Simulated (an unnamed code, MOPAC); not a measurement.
System: C4H10OSi, net charge 0, singlet state. SMILES: C[SiH2]CC(C)=O
Coordinates optimised at B3LYP-D3(BJ)/def2-TZVP (unnamed code):
```
C
H 1 1.0916
H 1 1.0918 2 109.43
C 1 1.5031 2 109.17 3 -122.65
O 4 1.2126 1 121.63 2 -34.23
C 4 1.5122 5 121.69 1 178.18
H 6 1.0874 4 110.14 5 -7.39
H 6 1.0924 7 110.17 4 122.31
H 6 1.0934 7 109.46 8 117.38
Si 1 1.9014 2 107.08 3 117.27
H 10 1.4838 1 107.68 2 -66.05
H 10 1.4853 11 108.01 1 116.71
C 10 1.8673 11 111.32 12 121.76
H 13 1.0910 10 110.43 11 175.10
H 13 1.0915 14 108.61 10 -122.04
H 13 1.0916 14 107.71 15 -116.96
```

Property: vertical ionisation energy to the doublet, in eV. Terms: 6-311+G** with 5d, 6d on Na to Ar in the unnamed code; UHF or UKS for open shells; spin-orbit terms left out; each state is the SCF solution reached for its charge and spin; dispersion terms only where a functional's name holds one; PM7 with its own dispersion and hydrogen-bond terms; non-relativistic; 6-31G* and kin with 6d, 5d where marked. Ab initio and DFT rows: single points at B3LYP-D3(BJ) geometries (unnamed code). Semi-empirical rows: differences of heats of formation at the shared geometry for vertical values.

```
level               program  vertical ionisation energy to the doublet (eV)
------------------  -------  ----------------------------------------------
AM1                   MOPAC                                            9.70
PM3                   MOPAC                                            9.60
PM7                   MOPAC                                            9.43
HF/6-311+G**        unnamed                                            8.14
PBE/6-31G*          unnamed                                            8.77
B3LYP/STO-3G        unnamed                                            6.89
B3LYP/6-31G*        unnamed                                            9.07
wB97X-V/def2-TZVPD  unnamed                                            9.37
```

No value to compare with is used here. The 7 habitual levels span 6.89 (B3LYP/STO-3G) to 9.70 eV (AM1); wB97X-V/def2-TZVPD gives 9.37.

The levels are drawn from those run, B3LYP/6-31G* more often than the rest, none by its result; left out are runs that failed, that the program found above a lower state of the same kind, or whose <S^2> lies over 0.5 above the pure value.
